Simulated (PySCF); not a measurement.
Compound: C4H10NO2Si (doublet state).
Structure used (GFN2-xTB), in Å, numbered top down from 1:
```
atom  x, y, z in Å
C1    -1.5768   -2.2755   -0.7808
N2    -0.7244   -1.6783   -0.0833
C3    -0.7700   -0.2668    0.1249
O4    -1.7826    0.3506   -0.6020
C5    -1.9309    1.7217   -0.3057
O6     0.4463    0.2693   -0.1998
Si7    1.9026   -0.1817    0.4191
C8     3.1150    0.5734   -0.8245
H9    -2.4249   -1.7981   -1.2658
H10   -1.4528   -3.3424   -0.9032
H11   -0.9483   -0.1220    1.2172
H12   -1.0303    2.2810   -0.5738
H13   -2.7746    2.0678   -0.8987
H14   -2.1393    1.8643    0.7617
H15    1.9871   -1.6229    0.6201
H16    4.1373    0.3782   -0.5202
H17    2.9901    1.6483   -0.9147
H18    2.9678    0.1392   -1.8120
```

The hyperfine couplings belong to this conformer and change with its torsions.

The species is `C=N[C@H](OC)O[SiH]C` [radical].

Computed, not measured: UKS B3LYP, pcH-1 on C H N O Si, non-relativistic, mean-field spin-orbit, GIAO in PySCF. One conformer (not necessarily the lowest) at the GFN2-xTB geometry, without solvent, vibrations or thermal averaging. The geometry wasn't refined by DFT: couplings that depend on bond lengths, twists or pyramidal angles can differ widely from those at the functional's own minimum, by a factor of two or more for some ions and for spin on atoms past the first row. Stability of the SCF solution: not tested.

Break the g tensor into its mass correction, gauge correction and orbital-Zeeman/spin–orbit terms.

| Δg (ppm) | 1 | 2 | 3 |
| --- | --- | --- | --- |
| relativistic mass correction | -153 | -153 | -153 |
| gauge correction | 80 | 12 | 72 |
| orbital Zeeman/spin–orbit | -360 | -10 | 1795 |
| total | -433 | -151 | 1715 |

So g = 2.00189, 2.00217, 2.00403 and g_iso = 2.00270; the tensor is close to axial: the two nearest values differ by 13 % of g3 − g1. 

Average each term over the three axes. Which is largest in size?

The orbital-Zeeman/spin–orbit term 475, the mass correction -153 and the gauge correction 55 ppm, for a total of 377 ppm. The orbital-Zeeman/spin–orbit term is the largest in size. The mass correction is the same along every axis, so the anisotropy comes from the other two: their spans along these axes are 69 (gauge) and 2156 ppm (orbital Zeeman/spin–orbit).

What are the electron Larmor frequencies g μB B/h along the three axes at 330 mT?

9.2462, 9.2475, 9.2562 GHz for g1, g2 and g3, a range of 9.9 MHz.

In a frozen sample, at which fields do the three g values resonate at 9.5, 34, 94 and 263 GHz (hyperfine left aside), and which band first spreads them over more than twice a line width of 0.5 mT?

```
band    GHz  B(g3) mT  B(g2) mT  B(g1) mT  spread mT
   X    9.5    338.69    339.01    339.06       0.36
   Q   34.0   1212.17   1213.30   1213.47       1.30
   W   94.0   3351.28   3354.41   3354.88       3.60
   J  263.0   9376.46   9385.20   9386.52      10.06
```

The spread grows in proportion to the frequency. Q band is the first where it exceeds 1.0 mT.

The largest Mulliken spin population is on Si7 (+0.85). The angles at Si7 add up to 330.7°, so it is pyramidal.

The HOMO–LUMO gaps are 4.33 eV among the α and 5.30 eV among the β orbitals.

Run time: the PySCF run behind this (18 atoms in its input) took 1.7 min of wall time on one thread of Arm Neoverse V2, with a peak memory of 1 GiB. The host was shared with other jobs.
